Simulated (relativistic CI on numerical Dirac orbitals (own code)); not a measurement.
# Line list: Electric-dipole lines, Fl58+

Calculated at this level of theory: Dirac-Coulomb-Breit CI, KLI orbitals optimised for each configuration, model QED (radiative potential, 1s self-energy scaled to tabulated hydrogen-like ionisation energies up to Z = 110 and extrapolated), unscaled Slater integrals (own radial code, finite nucleus).

Configurations in the expansion (outside the closed core [Ar] 3d10): 4s²4p⁶4d¹⁰4f¹⁰, 4s²4p⁶4d⁹4f¹¹, 4s²4p⁶4d⁸4f¹², 4s²4p⁶4d¹⁰4f⁹5s, 4s²4p⁵4d¹⁰4f¹¹, 4s²4p⁶4d¹⁰4f⁸5s², 4s²4p⁴4d¹⁰4f¹², 4s4p⁶4d¹⁰4f¹¹, 4s²4p⁵4d⁹4f¹², 4p⁶4d¹⁰4f¹², 4s4p⁶4d⁹4f¹². Levels of other configurations are missing.

```csv
λ vac (nm),Lower,Upper,A (s⁻¹),E lower (eV),E upper (eV)
2.2230,4s²4p⁶4d¹⁰4f¹⁰ ⁵I8 [1],4s²4p⁶4d⁹4f¹¹ ⁵H°7 [148],9.16e+12,0.000,557.739
2.2404,4s²4p⁶4d¹⁰4f¹⁰ ³H6 [4],4s²4p⁶4d⁹4f¹¹ ³G°5 [164],4.68e+12,15.053,568.459
2.2418,4s²4p⁶4d¹⁰4f¹⁰ ³G5 [2],4s²4p⁶4d⁹4f¹¹ ³F°4 [151],2.80e+12,8.551,561.611
2.2443,4s²4p⁶4d¹⁰4f¹⁰ ³F4 [5],4s²4p⁶4d⁹4f¹¹ ³F°3 [167],1.80e+12,17.053,569.503
2.2446,4s²4p⁶4d¹⁰4f¹⁰ ³H6 [4],4s²4p⁶4d⁹4f¹¹ ³G°5 [162],3.14e+12,15.053,567.409
2.2479,4s²4p⁶4d¹⁰4f¹⁰ ³F4 [6],4s²4p⁶4d⁹4f¹¹ ³F°3 [167],1.97e+12,17.949,569.503
2.2599,4s²4p⁶4d¹⁰4f¹⁰ ³D2 [3],4s²4p⁶4d⁹4f¹¹ ¹D°2 [149],1.94e+12,9.718,558.350
2.2658,4s²4p⁶4d¹⁰4f¹⁰ ³F4 [5],4s²4p⁶4d⁹4f¹¹ ³D°3 [155],3.99e+12,17.053,564.252
2.2695,4s²4p⁶4d¹⁰4f¹⁰ ³F4 [6],4s²4p⁶4d⁹4f¹¹ ³D°3 [155],1.93e+12,17.949,564.252
2.2777,4s²4p⁶4d¹⁰4f¹⁰ ³G5 [2],4s²4p⁶4d⁹4f¹¹ ³F°4 [142],4.05e+12,8.551,552.893
2.2805,4s²4p⁶4d¹⁰4f¹⁰ ³G5 [2],4s²4p⁶4d⁹4f¹¹ ³G°5 [140],1.77e+12,8.551,552.232
2.2805,4s²4p⁶4d¹⁰4f¹⁰ ³F4 [6],4s²4p⁶4d⁹4f¹¹ ³F°4 [151],2.87e+12,17.949,561.611
2.2875,4s²4p⁶4d¹⁰4f¹⁰ ³G5 [2],4s²4p⁶4d⁹4f¹¹ ³G°5 [139],2.15e+12,8.551,550.562
2.2958,4s²4p⁶4d¹⁰4f¹⁰ ³D2 [3],4s²4p⁶4d⁹4f¹¹ ³P°1 [137],5.43e+12,9.718,549.762
2.3031,4s²4p⁶4d¹⁰4f¹⁰ ³H6 [4],4s²4p⁶4d⁹4f¹¹ ³H°6 [143],4.62e+12,15.053,553.383
2.3073,4s²4p⁶4d¹⁰4f¹⁰ ³D2 [3],4s²4p⁶4d⁹4f¹¹ ¹D°2 [135],2.16e+12,9.718,547.077
2.3167,4s²4p⁶4d¹⁰4f¹⁰ ³F4 [5],4s²4p⁶4d⁹4f¹¹ ³G°5 [140],1.57e+12,17.053,552.232
2.3177,4s²4p⁶4d¹⁰4f¹⁰ ³F4 [6],4s²4p⁶4d⁹4f¹¹ ³F°4 [142],1.78e+12,17.949,552.893
2.3201,4s²4p⁶4d¹⁰4f¹⁰ ⁵I8 [1],4s²4p⁶4d⁹4f¹¹ ⁵I°8 [123],4.73e+12,0.000,534.397
2.3262,4s²4p⁶4d¹⁰4f¹⁰ ¹D2 [7],4s²4p⁶4d⁹4f¹¹ ¹D°2 [149],3.77e+12,25.350,558.350
2.3386,4s²4p⁶4d¹⁰4f¹⁰ ¹D2 [7],4s²4p⁶4d⁹4f¹¹ ³D°3 [146],1.64e+12,25.350,555.507
2.3436,4s²4p⁶4d¹⁰4f¹⁰ ³F4 [5],4s²4p⁶4d⁹4f¹¹ ³F°4 [134],2.00e+12,17.053,546.089
2.3499,4s²4p⁶4d¹⁰4f¹⁰ ⁵I7 [9],4s²4p⁶4d⁹4f¹¹ ³I°7 [166],1.28e+12,41.692,569.311
2.3525,4s²4p⁶4d¹⁰4f¹⁰ ³D2 [3],4s²4p⁶4d⁹4f¹¹ ³D°3 [126],2.85e+12,9.718,536.752
2.3695,4s²4p⁶4d¹⁰4f¹⁰ ⁵G6 [13],4s²4p⁶4d⁹4f¹¹ ⁵G°6 [178],1.26e+12,50.962,574.223
2.3703,4s²4p⁶4d¹⁰4f¹⁰ ⁵I8 [10],4s²4p⁶4d⁹4f¹¹ ³K°8 [165],1.39e+12,45.937,569.010
2.3787,4s²4p⁶4d¹⁰4f¹⁰ ³L9 [14],4s²4p⁶4d⁹4f¹¹ ³L°9 [175],1.22e+12,51.449,572.686
2.4047,4s²4p⁶4d¹⁰4f¹⁰ ³G5 [2],4s²4p⁶4d⁹4f¹¹ ³H°6 [115],1.06e+12,8.551,524.132
2.4147,4s²4p⁶4d¹⁰4f¹⁰ ⁵I8 [1],4s²4p⁶4d⁹4f¹¹ ⁵K°9 [109],5.53e+11,0.000,513.465
2.4196,4s²4p⁶4d¹⁰4f¹⁰ ³H6 [4],4s²4p⁶4d⁹4f¹¹ ³I°7 [116],7.50e+11,15.053,527.474
```

Terms are leading LS components. Brackets give the number of a level in order of energy, since labels repeat. The list gives strong lines, with weight on those to low levels, without lines whose two gauges differ by over a factor of 2.5, among the lowest 200 of 2989 levels, so that lines to higher ones, which can be the strongest, are missing. Levels whose partners in the same complex of configurations lie outside the list can be far off, and so can their lines. Rates are taken at the computed energies, electric ones in the length gauge.

At this charge energies of transitions that change n are usually good to better than 1 %, and those within a shell (Δn = 0) to a few per cent.

LS names give the leading component of a level, which can be under half, so a name can repeat, a term be missing and a line seem to break the LS rules.

Run time: the calculation behind this took 1.2 s of wall time on one thread (processor not recorded).
